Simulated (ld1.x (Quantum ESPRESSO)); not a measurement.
# ytterbium (Yb): TM pseudisation with LDA (PZ), scalar-relativistic reference atom.

Yb, norm-conserving Troullier–Martins (Kleinman–Bylander form), made with ld1.x (Quantum ESPRESSO) 7.5 (LDA (PZ), scalar-relativistic). Core [Kr] 4d10, reference 4f14 5s2 5p6 5d0 6s2 6p0. Waves: 5p (bound): rc 1.30 bohr; 5d (bound, empty): rc 3.64 bohr; 4f (bound): rc 0.85 bohr; 5s (bound): rc 1.15 bohr. Local part: the s channel. Core correction: Bessel-smoothed model core inside 0.70 bohr.

Occupied shells without a wave of their own: 6s. They enter only through the test configuration that unscreens the potential, and ld1.x also counts them in the model core charge.

All-electron outer shells of the reference configuration (LDA (PZ), scalar-relativistic, ld1.x):

```
shell  level (eV)  outermost node (bohr)  outermost maximum (bohr)
   4p     -337.60                   0.26                      0.48
   4d     -177.78                   0.24                      0.49
   5s      -55.09                   0.58                      1.07
   5p      -27.58                   0.62                      1.24
   6s       -4.08                   1.46                      3.20
   4f       -3.24                      –                      0.49
   6p       -1.16                   1.81                      4.66
   5d       -0.83                   0.70                      2.12
```

Calculated quality:

```json
{
 "Ghost test": "no extra level below or beside the all-electron valence levels (p, d, f, s tested) (spherical-Bessel basis up to 400 Ry, 20 bohr box)",
 "Configuration tests": "4 of 9 tests not solved or not reliable; not counted: 4f13 5s2 5p6 5d0 6s0 6p0 (solver errors, printed error -1.2 eV)"
}
```

ld1.x takes every shell without a wave as core, so the model core holds the 6s electrons as well and exchange and correlation see them twice. This cancels in the reference configuration, but the file is broken for other ones, and its errors say nothing about a proper core correction.

Generation and tests took about 3.7 s on one core of a shared server CPU.
